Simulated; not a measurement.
Basis sets compared for Al(CNMe)H3 (C2H6AlN). The state is a singlet with charge 0. Geometry r2SCAN-D4/def2-SVP. The program on 4 threads of Arm Neoverse V1 on a shared host; times are rough, and most runs start from earlier orbitals.

| atom | x (Å) | y (Å) | z (Å) |
| --- | --- | --- | --- |
| Al1 | 2.093 | -0.163 | -1.226 |
| C2 | 0.298 | -0.025 | -0.175 |
| N3 | -0.706 | 0.052 | 0.414 |
| C4 | -1.920 | 0.150 | 1.124 |
| H5 | -1.951 | -0.619 | 1.910 |
| H6 | -2.764 | 0.000 | 0.435 |
| H7 | -1.999 | 1.145 | 1.586 |
| H8 | 1.879 | 1.044 | -2.262 |
| H9 | 1.948 | -1.659 | -1.792 |
| H10 | 3.121 | 0.074 | -0.016 |

Binding counts from free atoms (Al doublet, C triplet, N quartet, H doublet) in the same basis, without a counterpoise term.

| level | functions | energy (Eh) | HOMO (eV) | LUMO (eV) | binding per atom (eV) | wall time |
| --- | --- | --- | --- | --- | --- | --- |
| HF/STO-3G | 30 | -370.9813 | -7.60 | 7.35 | 3.29 | 0.1 s |
| PBE-D4/def2-SVP | 90 | -376.4592 | -6.05 | -1.97 | 3.69 | 0.65 s |
| PBE0-D4/def2-SVP | 90 | -376.4958 | -7.28 | -0.99 | 3.62 | 0.75 s |

(1) Estimate the rows for HF/def2-TZVP, PBE-D4/def2-TZVP, PBE0-D4/def2-TZVP (with forces).

Answers

(1) 
```json
{"level": "HF/def2-TZVP", "functions": "166", "energy (Eh)": "-375.6134", "HOMO (eV)": "-10.44", "LUMO (eV)": "2.65", "binding per atom (eV)": "2.59", "wall time": "0.7 s"}
{"level": "PBE-D4/def2-TZVP", "functions": "166", "energy (Eh)": "-376.6935", "HOMO (eV)": "-6.13", "LUMO (eV)": "-2.05", "binding per atom (eV)": "3.66", "wall time": "1.2 s"}
{"level": "PBE0-D4/def2-TZVP (with forces)", "functions": "166", "energy (Eh)": "-376.7268", "HOMO (eV)": "-7.34", "LUMO (eV)": "-1.06", "binding per atom (eV)": "3.58", "wall time": "2.3 s"}
```
